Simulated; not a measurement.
Calculated with an electronic-structure code (gas phase, PBE0-D4/def2-TZVP geometries, no zero-point term in ΔE). CCSD(T)/CBS adds triple-zeta CCSD(T) − MP2 to the extrapolated MP2 energy (def2 sets, frozen cores). This one scheme is used for every species. Functionals use def2-TZVPP. Each species was taken in one conformer, which may not be the lowest.

`C[NH][AlH][SiH3]` + NH₃ → `C[NH][AlH][NH2]` + SiH₄  (cleavage of the Al–Si bond)

`C[NH][AlH][SiH3]`:

```xyz
12

C     1.629    0.829    0.597
N     1.380   -0.035   -0.537
Al   -0.129   -0.790   -1.072
Si   -2.176   -0.390    0.217
H     2.357    0.399    1.295
H     2.001    1.815    0.294
H     0.703    0.989    1.153
H     2.221   -0.202   -1.071
H    -0.037   -1.689   -2.377
H    -1.963    0.492    1.401
H    -2.756   -1.669    0.722
H    -3.228    0.253   -0.624
```

NH₃:

Cartesian coordinates in Å:
```
N 0.150 -0.226 0.078
H 0.575 0.257 -0.704
H -0.790 -0.477 -0.204
H 0.065 0.446 0.831
```

`C[NH][AlH][NH2]`:

Cartesian coordinates in Å:
```
C 0.181 1.092 1.259
N 0.192 -0.332 1.009
Al -0.044 -1.206 -0.512
N -0.344 -0.315 -2.012
H -0.613 1.392 1.954
H 1.133 1.456 1.665
H 0.006 1.636 0.327
H 0.359 -0.861 1.852
H 0.017 -2.785 -0.522
H -0.482 -0.763 -2.903
H -0.404 0.684 -2.116
```

SiH₄:

Cartesian coordinates in Å:
```
Si 0.000 0.000 0.000
H 1.401 0.465 0.155
H -0.357 -0.022 -1.441
H -0.911 0.924 0.722
H -0.133 -1.367 0.564
```

| level | ΔE (kJ/mol) |
| --- | --- |
| ωB97X-V | -78.5 |
| CAM-B3LYP | -88.5 |

(1) What does CCSD(T)/CBS give? (Best estimate.)

(2) What do rigid-rotor, harmonic-oscillator terms from PBE0-D4/def2-TZVP frequencies (298.15 K, 1 bar) make of the CCSD(T)/CBS value? (Best estimate.)

Largest T1 diagnostic among the species: 0.013.

## Answers

(1) Computed: -78.8 kJ/mol. The listed levels differ from it by 0.3, -9.7 kJ/mol.

(2) The program gave: ΔZPE = -6.7 kJ/mol, ΔH = -87.2 kJ/mol, ΔS = -17 J/(mol·K), ΔG = -82.0 kJ/mol. Modes under 50 cm⁻¹ make the entropy rough.

In def2-TZVPP, CCSD(T) changes the Hartree–Fock value by +17.9 kJ/mol (the triples alone add +2.8 kJ/mol) and MP2 changes it by +8.5 kJ/mol. Leaving LDA and LC-ωPBE aside and taking each functional with its dispersion term where it has one, the values, not all of them listed here, spread over 28.3 kJ/mol, from CAM-B3LYP-D4 to PBE-D4. LDA lies −3.8 kJ/mol from PBE without D4.

CCSD(T)/CBS has its own doubt, a few kJ/mol and more with outer-core shells, so smaller differences from it don't rank the levels.

Wall-clock times of runs on species here (4 to 12 atoms): PBE-D4/def2-TZVPP single point (4 runs), 0.6 to 3.9 s each; PBE0-D4/def2-TZVPP single point (4 runs), 0.45 to 3.9 s each; LC-wPBE/def2-TZVPP single point (3 runs), 0.75 to 3.7 s each; wB97X-V/def2-TZVPP single point (4 runs), 1.9 to 11 s each; PBE0-D4/def2-TZVP relaxation (4 runs), 2 to 68 s each; PBE0-D4/def2-TZVP vibrational analysis (4 runs), 7.5 s to 3.1 min each. They ran on 2 to 4 threads of various AMD EPYC, Arm Neoverse and Intel Xeon processors (where recorded). Some hosts were shared with other jobs. The program was a development build.
